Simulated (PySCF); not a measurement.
# Löwdin shares of the frontier orbitals

Species: Hf(C5H4Br)Cl3, C5H4BrCl3Hf (singlet state).
Structure used (PBE0-D3(BJ)/def2-SVP), in Å, numbered top down from 1:
```
atom  x, y, z in Å
Hf1    0.106   -0.020   -1.355
C2    -1.175   -0.010    0.798
Br3   -3.039   -0.038    0.710
C4    -0.337   -1.152    0.837
C5     1.000   -0.688    0.877
C6     0.980    0.729    0.859
C7    -0.369    1.155    0.807
H8    -0.673   -2.187    0.829
H9     1.892   -1.313    0.896
H10    1.855    1.379    0.860
H11   -0.732    2.180    0.771
Cl12   2.312   -0.023   -2.169
Cl13  -0.923    1.845   -2.350
Cl14  -0.917   -1.902   -2.326
```

Method used: PySCF 2.14.0, density-fitted response routines, TDDFT B3LYP/def2-SVPD, vertical, gas phase, core orbitals frozen in the response, def2 core potentials past Kr. Spin–orbit coupling is left out.

Kohn–Sham orbitals with the atoms that hold most of them (Löwdin shares over 4%, at most four atoms; ? is withheld):

```json
{"orbital": "LUMO+2", "ε (eV)": "-1.73", "atoms": "Hf1 63%, Cl13 8%, Cl14 8%, Cl12 8%"}
{"orbital": "LUMO+1", "ε (eV)": "-2.11", "atoms": "Hf1 51%, Cl14 10%, Cl13 9%, C2 8%"}
{"orbital": "LUMO", "ε (eV)": "?", "atoms": "?"}
{"orbital": "HOMO", "ε (eV)": "-7.49", "atoms": "?"}
{"orbital": "HOMO-1", "ε (eV)": "-7.99", "atoms": "C4 17%, C7 17%, Cl13 16%, Cl14 15%"}
{"orbital": "HOMO-2", "ε (eV)": "-8.67", "atoms": "Br3 73%, C2 8%, Cl14 4%, Cl13 4%"}
{"orbital": "HOMO-3", "ε (eV)": "-8.81", "atoms": "Cl14 30%, Cl13 29%, Cl12 28%, Br3 9%"}
```

Which atoms hold the LUMO, and with what shares?

Hf1 (bonded to 5 C and 3 Cl) 52%; Cl12 (bonded to Hf) 12%; C6 (bonded to 2 C, Hf and H) 7%; C5 (bonded to 2 C, Hf and H) 7%. By element: hafnium 52%, carbon 14% or more, chlorine 12% or more.

Which atoms hold the HOMO, and with what shares?

Br3 (bonded to C) 32%; C2 (bonded to Br, 2 C and Hf) 16%; C5 (bonded to 2 C, Hf and H) 11%; C6 (bonded to 2 C, Hf and H) 11%. By element: carbon 38% or more, bromine 32%.

What is the LUMO energy, and the HOMO–LUMO gap?

ε(LUMO) = -2.16 eV; the gap is 5.32 eV (0.1956 hartree).

The HOMO–LUMO gap is 5.32 eV. Where does the response calculation put the lowest singlet, and from which orbitals?

S1 is at 4.42 eV (f = 0.0026), 0.90 eV below the gap, made of HOMO→LUMO (95%). 

One configuration dominates each of S1 and S2. Which, and how do the shares of the two leading atoms of either orbital change from the occupied to the empty one?

- S1 (4.42 eV, f 0.0026), HOMO→LUMO (95%): Br3 32% → at most 8%, C2 16% → at most 8%, Hf1 at most 11% → 52%, Cl12 at most 11% → 12%; the Löwdin share of hafnium is at most 11% in HOMO and 52% in LUMO (ligand-to-metal charge transfer by this measure)
- S2 (4.55 eV, f 0.051), HOMO→LUMO+1 (92%): Br3 32% → at most 9%, C2 16% → 8%, Hf1 at most 11% → 51%, Cl14 at most 11% → 10%; the Löwdin share of hafnium is at most 11% in HOMO and 51% in LUMO+1 (ligand-to-metal charge transfer by this measure)

Time: 17 min (grids of density and orbitals included); peak memory 1.6 GiB. Hardware: an AMD EPYC with one thread, shared host.
